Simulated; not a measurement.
Reaction (substitution at a C–Se bond): `[CH3][GeH2][Se]C` + `[OH][Au]` → `C[O][Au]` + `[CH3][GeH2][SeH]`

Calculated with an electronic-structure code (gas phase, PBE0-D4/def2-TZVP geometries, no zero-point term in ΔE). CBS: MP2 limit from def2 TZ/QZ plus the TZ coupled-cluster correction, frozen cores. Functionals use def2-TZVPP. HSE06 is defined as in plane-wave codes. Elements past krypton have def2 core potentials. For Au, Ge, Se outer-core shells are correlated without core-valence functions, which leaves a few kJ/mol of doubt a bond. Scalar relativity is left out up to krypton. One conformer a species, not always the lowest.

```json
{"level": "HSE06-D4", "ΔE (kJ/mol)": "45.5"}
{"level": "PBE", "ΔE (kJ/mol)": "39.1"}
{"level": "HF/def2-TZVPP", "ΔE (kJ/mol)": "38.4"}
{"level": "CCSD/CBS(def2)", "ΔE (kJ/mol)": "51.6"}
```

(1) What does CCSD(T)/CBS give? (An estimate is asked.)

Largest T1 diagnostic among the species: 0.033, so the coupled-cluster value is less sure than usual.

Results:

(1) The program gave: +51.7 kJ/mol. The listed levels differ from it by -6.2, -12.6, -13.3, -0.1 kJ/mol.

Leaving LDA and LC-ωPBE aside and taking each functional with its dispersion term where it has one, the values, not all of them listed here, spread over 11.7 kJ/mol, from BLYP-D4 to ωB97M-V. LDA lies −5.3 kJ/mol from PBE without D4. In def2-TZVPP, CCSD(T) changes the Hartree–Fock value by +8.4 kJ/mol (the triples alone add +0.2 kJ/mol) and MP2 changes it by +19.0 kJ/mol.

CCSD(T)/CBS has its own doubt, a few kJ/mol and more with outer-core shells, so smaller differences from it don't rank the levels.

Wall times of runs on species here (3 to 12 atoms): PBE0-D4/def2-TZVPP single point (4 runs), 1.2 to 8.5 s each; B97M-V/def2-TZVPP single point (4 runs), 3 to 19 s each; wB97M-V/def2-TZVPP single point (4 runs), 4.3 to 26 s each; PBE0-D4/def2-TZVP vibrational analysis (4 runs), 13 s to 7.1 min each. They ran on 2 to 4 threads (processor not recorded). The program was a development build.
